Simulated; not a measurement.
Species: Cr II. Configuration: [Ar] 3d5. Method: scalar-relativistic Kohn-Sham, LDA (Slater exchange, VWN5 correlation), spin-unpolarised, spherical densities, finite nucleus; Fermi nuclear charge, rms radius 3.6452 fm; computed with a radial shooting solver on a logarithmic mesh with Libxc functionals.

Local quantities along the radius. ELF = 1/(1 + alpha^2) is the electron localisation function; alpha = (tau - tau_W)/tau_unif compares the Pauli kinetic energy density with that of the uniform gas. tau is taken from the large components.

```
   r/bohr * ELF (the largest magnitude, 1, reaches the edge; | marks zero)
 0.004449 |                                                      *
 0.005701 |                                                      *
 0.007364 |                                                      *
 0.009437 |                                                      *
  0.01209 |                                                      *
   0.0155 |                                                      *
  0.02002 |                                                      *
  0.02565 |                                                      *
  0.03287 |                                                     *
  0.04246 |                                                    *
  0.05441 |                                               *
  0.06973 |                               *
  0.09007 |                *
   0.1154 |                *
   0.1479 |                             *
   0.1895 |                                         *
   0.2448 |                                             *
   0.3138 |                                     *
   0.4021 |             *
   0.5194 |         *
   0.6656 |                                *
   0.8529 |                                          *
    1.102 |                                        *
    1.412 |                           *
    1.809 |           *
    2.318 |   *
    2.995 | *
    3.838 |*
    4.918 *
```

On this mesh the ELF has minima near r = 0.10, 0.46 bohr, which separate the shells, and maxima near 0.24 (0.83), 0.85 (0.78).

Self-consistent cycle (total energy in hartree, residual of the potential): 1: -1047.180507, 3e+00; 2: -1047.991585, 1e+00; 3: -1048.205241, 3e-01; 4: -1048.178769, 4e-01; 5: -1048.217748, 2e-01; 6: -1048.225335, 3e-02; 7: -1048.225552, 5e-03; 8: -1048.225559, 6e-04; 9: -1048.225559, 4e-05; 10: -1048.225559, 1e-05; 11: -1048.225559, 7e-06; 12: -1048.225559, 2e-07; 13: -1048.225559, 7e-09; 14: -1048.225559, 3e-09.

Time and hardware: the run behind this took 0.1 s (wall time) on one thread (processor not recorded).
